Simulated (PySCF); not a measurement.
# Predicted spectroscopic data

- GIAO PBE0/pcSseg-1 shieldings
- structure optimised with GFN2-xTB
- program: PySCF 2.14
- averaged over atoms made equivalent by symmetry, fast rotation or ring inversion, non-relativistic, gas phase, a single conformation

Chemical shifts δ = σref − σ; 1H (σref 31.72), 13C (σref 186.93) against TMS, all at this level. Where no couplings were computed, multiplicities follow the n + 1 count of equivalent neighbours, and m marks all less simple cases (inequivalent or close neighbours, rings, F or P nearby). Shifts are as computed. Against solution values, carbons near 30 ppm lie about +3 ppm off and those near 130 ppm about +5 ppm; carbons on Cl a further +6 ppm. Of 1309 compounds with measured shifts, 239 miss one by over three times the rms of a fit or turn the order of signals round; such compounds aren't used in these exercises. Carbons bonded to Cl come out too deshielded. OH and NH positions are gas-phase values without hydrogen bonding to other molecules.

**1.** `C=C1C[SiH2]O[SiH2][Si@H]1O`, C3H10O2Si3. 1H NMR (400 MHz, computed): δ 6.04 (br s, 1H), 5.78 (br s, 1H), 5.71 (m, 1H), 5.51 (m, 1H), 5.45 (m, 1H), 5.25 (m, 1H), 4.91 (m, 1H), 2.57 (m, 1H), 1.70 (m, 1H), 1.08 (br s, 1H). 13C{1H} NMR (computed): δ 156.2 (C), 133.0 (CH2), 30.4 (CH2).

**2.** `COC1=CO[SiH2][SiH2][SiH2]1`, C3H10O2Si3. 1H NMR (400 MHz, computed): δ 6.70 (s, 1H), 5.43 (m, 2H), 4.35 (m, 2H), 3.60 (s, 3H), 3.48 (m, 2H). 13C{1H} NMR (computed): δ 148.4 (C), 141.1 (CH), 56.3 (CH3).

**3.** `O=C[SiH2]O/C([SiH3])=C\[SiH3]`, C3H10O2Si3. 1H NMR (400 MHz, computed): δ 12.43 (t, 1H), 5.95 (q, 1H), 4.91 (d, 2H), 4.35 (s, 3H), 4.32 (d, 3H). 13C{1H} NMR (computed): δ 249.0 (CH), 172.2 (C), 127.7 (CH).

**4.** `O=C1C=C(Cl)C(=O)[SiH2]1`, C4H3ClO2Si. 1H NMR (400 MHz, computed): δ 7.33 (s, 1H), 4.13 (s, 2H). 13C{1H} NMR (computed): δ 231.7, 229.9, 172.7, 154.1.

Run times: 4 timed runs behind this (PBE0/pcSseg-1 NMR shielding; inputs of 11 to 18 atoms) needed 43 to 87 s of wall time each, on one thread of Arm Neoverse N1. The hosts were shared, so the times are rough.
